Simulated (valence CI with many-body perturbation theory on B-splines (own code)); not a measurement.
## Energy levels of Sg²³⁺

Calculated by relativistic CI+MBPT: five valence electrons over a frozen Dirac-Fock core [Xe] 4f14 5d10, radial functions for each j: 7 s, 7 p, 7 d, 7 f, 4 g, 2 h, with the one-electron correlation potential Σ1 (screened to all orders), the two-electron term Σ2, the three-electron term Σ3, Breit, model QED; selected single and double excitations, second order for the rest, scaled by the run's own slope (own B-spline code, finite nucleus).

No measured spectrum was set against this ion. As an estimate, terms of the open shell hold to a few per cent of their energy, and close levels can change places; configurations with another count of f electrons can be misplaced by thousands of cm⁻¹. Among the levels kept, up to 1000 cm⁻¹ of a level comes from second order outside the variational space, and about a tenth of that is noise between levels of different J, which matters for small intervals. The start configuration was taken from a lighter ion of the sequence.

Levels 181 to 209 of 209, with energies above the lowest level, (5f5/2^3 6s^2) J=9/2. "Leading %" is the weight of the configuration and term that name the level; weights of strongly mixed levels are sums over their largest components and can fall short. In the jj column 3d3/2^4 stands for four electrons in 3d with j = 3/2. Lifetimes count E1, E2, E3, M1 and M2 decay at the calculated energies, and are blank where another channel may lead or the interval is too uncertain; long ones can be off by a factor of two.

```csv
No.,Configuration,Term,J,E (eV),Leading %,Lifetime,Second component,Leading jj
181,5f4 6s,2D,3/2,30.266,36,233 ns,22 % 5f4 6s 2P,5f5/2^2 5f7/2^2 6s (52 %)
182,5f5,6F°,3/2,30.432,41,1.10 μs,32 % 5f5 4F°,5f5/2^4 5f7/2 (92 %)
183,5f4 6s,4D,1/2,30.434,60,109 ns,27 % 5f4 6s 2P,5f5/2^2 5f7/2^2 6s (89 %)
184,5f4 6s,2N,21/2,30.495,67,651 μs,33 % 5f4 6s 4M,5f5/2 5f7/2^3 6s (85 %)
185,5f4 6s,4H,13/2,30.588,49,744 ns,24 % 5f4 6s 2K,5f5/2^2 5f7/2^2 6s (49 %)
186,5f4 6s,4F,9/2,30.802,38,420 ns,37 % 5f4 6s 2G,5f5/2 5f7/2^3 6s (70 %)
187,5f5,6F°,1/2,30.965,54,904 ns,30 % 5f5 4D°,5f5/2^4 5f7/2 (80 %)
188,5f4 6s,2I,13/2,30.992,48,1.55 μs,32 % 5f4 6s 2K,5f5/2 5f7/2^3 6s (88 %)
189,5f4 6s,2G,7/2,31.065,37,266 ns,31 % 5f4 6s 4H,5f5/2^2 5f7/2^2 6s (57 %)
190,5f2 6s2 6p,2D°,3/2,31.118,43,3.17 μs,33 % 5f2 6s2 6p 4F°,5f5/2^2 6s^2 6p1/2 (93 %)
191,5f4 6s,4G,11/2,31.139,32,395 ns,21 % 5f4 6s 2I,5f5/2 5f7/2^3 6s (50 %)
192,5f4 6s,4G,5/2,31.169,31,576 ns,30 % 5f4 6s 2D,5f5/2 5f7/2^3 6s (63 %)
193,5f4 6s,2G,7/2,31.240,38,205 ns,24 % 5f4 6s 4G,5f5/2 5f7/2^3 6s (74 %)
194,5f4 6s,4G,11/2,31.266,37,542 ns,24 % 5f4 6s 4H,5f5/2 5f7/2^3 6s (76 %)
195,5f4 6s,2G,9/2,31.330,30,570 ns,20 % 5f4 6s 4H,5f5/2 5f7/2^3 6s (62 %)
196,5f5,6H°,9/2,31.362,49,1.31 μs,13 % 5f5 4I°,5f5/2^4 5f7/2 (67 %)
197,5f4 6s,2I,13/2,31.433,49,533 ns,21 % 5f4 6s 4H,5f5/2 5f7/2^3 6s (86 %)
198,5f4 6s,2M,19/2,31.496,50,5.55 μs,42 % 5f4 6s 2N,5f5/2 5f7/2^3 6s (96 %)
199,5f4 6s,2D,3/2,31.498,42,231 ns,17 % 5f4 6s 4F,5f5/2 5f7/2^3 6s (62 %)
200,5f4 6s,2F,5/2,31.573,24,412 ns,16 % 5f4 6s 2D,5f5/2 5f7/2^3 6s (65 %)
201,5f4 6s,2G,7/2,31.585,32,426 ns,18 % 5f4 6s 2F,5f5/2 5f7/2^3 6s (74 %)
202,5f5,2L°,15/2,31.936,25,1.92 μs,22 % 5f5 4M°,5f5/2^4 5f7/2 (95 %)
203,5f5,6H°,11/2,32.169,27,904 ns,22 % 5f5 4I°,5f5/2^4 5f7/2 (77 %)
204,5f4 6s,2D,5/2,32.196,40,300 ns,15 % 5f4 6s 4F,5f5/2 5f7/2^3 6s (63 %)
205,5f4 6s,2H,9/2,32.202,27,404 ns,15 % 5f4 6s 2G,5f5/2 5f7/2^3 6s (76 %)
206,5f4 6s,2D,3/2,32.231,50,185 ns,35 % 5f4 6s 4F,5f5/2^2 5f7/2^2 6s (55 %)
207,5f4 6s,2I,11/2,32.268,34,473 ns,32 % 5f4 6s 2H,5f5/2 5f7/2^3 6s (72 %)
208,5f4 6s,2L,17/2,32.268,51,697 ns,36 % 5f4 6s 4K,5f5/2 5f7/2^3 6s (67 %)
209,5f4 6s,2I,11/2,32.347,29,436 ns,27 % 5f4 6s 2H,5f5/2 5f7/2^3 6s (83 %)
```

Where two levels of one J and parity lie close, their mixing, g and order are uncertain.

Timing: the calculation behind this took 32 min on one thread of Intel Xeon at 2.3 GHz. The host was shared, so the time is rough.
